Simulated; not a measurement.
The same bond dissociation along the group B, Ga, In.

Computed with an electronic-structure code on PBE0-D4/def2-TZVP structures; ΔE is electronic, products minus reactants. CBS: MP2 limit from def2 TZ/QZ plus the TZ coupled-cluster correction, frozen cores. This one scheme is used for every species. DFT in def2-TZVPP. No spin–orbit coupling; open shells (•) take unrestricted orbitals. Elements past krypton have def2 core potentials. For Ga, In outer-core shells are correlated without core-valence functions, which leaves a few kJ/mol of doubt a bond. Scalar relativity is left out up to krypton. One conformer a species, not always the lowest. Close contacts that the SMILES don't draw, and that count in the energies: Ga···O 2.20 Å in `O[Si](O)(O)[O][GaH2]`; In···O 2.42 Å in `O[Si](O)(O)[O][InH2]`.

```
                                              reaction  B2PLYP (kcal/mol)  CCSD(T)/def2-SVP (kcal/mol)  CCSD(T)/CBS(def2) (kcal/mol)
        `BO[Si](O)(O)O` → `[BH2]`• + `[O][Si](O)(O)O`•              155.4                        157.1                         159.5
`O[Si](O)(O)[O][GaH2]` → `[GaH2]`• + `[O][Si](O)(O)O`•              119.6                        123.0                         127.8
`O[Si](O)(O)[O][InH2]` → `[InH2]`• + `[O][Si](O)(O)O`•              105.6                        108.0                         115.5
```

Largest T1 diagnostic: 0.018, for `[InH2]`•.

Wall times of runs on species here: PBE0-D4/def2-TZVP vibrational analysis (6 runs), 1.7 s to 3.8 min each. They ran on 2 to 4 threads of various AMD EPYC, Arm Neoverse and Intel Xeon processors (where recorded), plus one NVIDIA H100 GPU for one of the runs. Some shared hosts and GPUs; development build.
